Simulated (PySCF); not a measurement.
# Inner-shell spinors of the heavy atoms in `InChI=1S/FGeH3/c1-2/h2H3`

Atoms are numbered as in `[F:1][GeH3:2]`. Each H is labelled by its parent atom.

[PySCF 2.14 with density-fitted X2C routines: core levels; PBE0/pcJ-2 (dyall-v3z on Ge), gas phase, finite nuclei, structure from PBE0-D3(BJ)/def2-SVP]

Spinor energies are not binding energies: they lack relaxation and carry the functional's self-interaction error, while the splittings of deep shells compare well with spectra.

Q: List the spinor energies −ε of Ge2 between 25 eV and 9 keV with their spin–orbit splittings (2c X2C, spin–orbit coupling included (SNSO)).

A: 
```csv
shell,−ε (eV),splitting (eV)
2s,1391.7,
2p1/2,1236.4,31.80
2p3/2,1204.6,
3s,177.18,
3p1/2,125.58,4.35
3p3/2,121.23,
3d3/2,33.82,0.59
3d5/2,33.22,
```

Q: What binding energies does ΔSCF with one localised hole give?

A: 
```
atom   line  binding energy (eV)  −ε less binding energy (eV)  partner line (eV)
 Ge2  2p3/2              1221.99                       -17.39      2p1/2 1253.80
```

−ε falls short of the binding energy where the functional's self-interaction lifts the orbital by more than relaxation lowers the ion. The partner line adds the orbital splitting. Absolute values are off by a few eV, shifts between compounds are better.

The PySCF run behind this (5 atoms in its input) took 34 s on one thread of Arm Neoverse V1, with a peak memory of 0.97 GiB. The host was shared with other jobs, which can slow a run.
